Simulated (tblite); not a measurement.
Species: C3H13NOSi3.
Numbering: `[CH3:1][C:2](=[O:3])[Si@H:4]([NH2:5])[CH2:6][SiH2:7][SiH3:8]` (hydrogens: H9, H10, H11 on C1; H12 on Si4; H13, H14 on N5; H15, H16 on C6; H17, H18 on Si7; H19, H20, H21 on Si8)

Structure optimised with GFN2-xTB, isolated species.

Problem. What internal coordinates does the optimisation give?

Solution. 
| bond | length (pm) | order |
| --- | --- | --- |
| C1–C2 | 150.5 | single |
| C2=O3 | 121.2 | double |
| C2–Si4 | 192.3 | single |
| Si4–N5 | 171.5 | single |
| Si4–C6 | 189.6 | single |
| C6–Si7 | 190.3 | single |
| Si7–Si8 | 231.1 | single |
| C1–H9, C1–H10, C1–H11 | 108.8 | single |
| Si4–H12 | 147.7 | single |
| N5–H13, N5–H14 | 100.7 | single |
| C6–H15 | 109.0 | single |
| C6–H16 | 109.1 | single |
| Si7–H17 | 147.2 | single |
| Si7–H18 | 147.2 | single |
| Si8–H19, Si8–H20, Si8–H21 | 146.7 | single |

Bonds in one row agree within 1 pm and their mean is given. Orders are formal, as drawn. A selection of angles:
| angle | degrees |
| --- | --- |
| C2–C1–H9 | 109.1 |
| C2–C1–H11 | 111.4 |
| H9–C1–H10 | 107.8 |
| H9–C1–H11 | 110.2 |
| C1–C2–O3 | 121.8 |
| C1–C2–Si4 | 118.3 |
| O3–C2–Si4 | 119.9 |
| C2–Si4–N5 | 102.5 |
| C2–Si4–C6 | 112.9 |
| C2–Si4–H12 | 105.9 |
| N5–Si4–C6 | 108.7 |
| N5–Si4–H12 | 117.6 |
| C6–Si4–H12 | 109.3 |
| Si4–N5–H13 | 117.5 |
| Si4–N5–H14 | 120.8 |
| H13–N5–H14 | 111.0 |
| Si4–C6–Si7 | 114.1 |
| Si4–C6–H15 | 109.4 |
| Si4–C6–H16 | 109.5 |
| Si7–C6–H15 | 108.5 |
| Si7–C6–H16 | 108.7 |
| H15–C6–H16 | 106.2 |
| C6–Si7–Si8 | 111.0 |
| C6–Si7–H17 | 107.1 |
| C6–Si7–H18 | 108.0 |
| Si8–Si7–H17 | 113.1 |
| Si8–Si7–H18 | 112.3 |
| H17–Si7–H18 | 105.0 |
| Si7–Si8–H19 | 112.8 |
| H19–Si8–H20 | 105.9 |

Torsions: C1–C2–Si4–N5 155° (antiperiplanar); C2–Si4–C6–Si7 179° (antiperiplanar); Si4–C6–Si7–Si8 -178° (antiperiplanar).

Si7 (SiH2 silicon) is distorted tetrahedral (angles from 105.0° to 113.1°). The C–Si distances run from 1.896 Å (Si4–C6, drawn single) to 1.923 Å (C2–Si4, drawn single), a spread of 0.027 Å. N5 (silicon-bound nitrogen) has angles 120.8°, 117.5° and 111.0°, sum 349.3°, 0.22 Å off the plane of its three neighbours. Si8 (SiH3 silicon) is distorted tetrahedral (angles from 105.8° to 112.9°). Of the pairs four or more bonds apart, O3···H13 is among the closest relative to their van der Waals radii: 2.63 Å, 97 % of the sum of Bondi's values. Si4 (SiH silicon) is distorted tetrahedral (angles from 102.5° to 117.6°).

Point group: C1 (no symmetry element, even within 0.4 Å). GFN2-xTB frequencies show an imaginary mode (28i cm⁻¹), so the point is no minimum at that level. Torsions: C1–C2–Si4–N5 155°, C2–Si4–N5–H 31° and 173°, C2–Si4–C6–Si7 179°, Si4–C6–Si7–Si8 -178°. 3 starts were optimised and ended at 0.00, 0.36 and 1.77 kcal/mol (GFN2-xTB); the lowest of these is shown.

All values are computed, not measured.

Wall times with 21 atoms in the input: GFN2-xTB harmonic vibrations run, 4 s; GFN2-xTB geometry optimisation, 8.4 s. They ran on one thread of Intel Xeon at 2.5 GHz. The times give a sense of scale, and aren't a controlled comparison. The hosts were shared with other jobs.
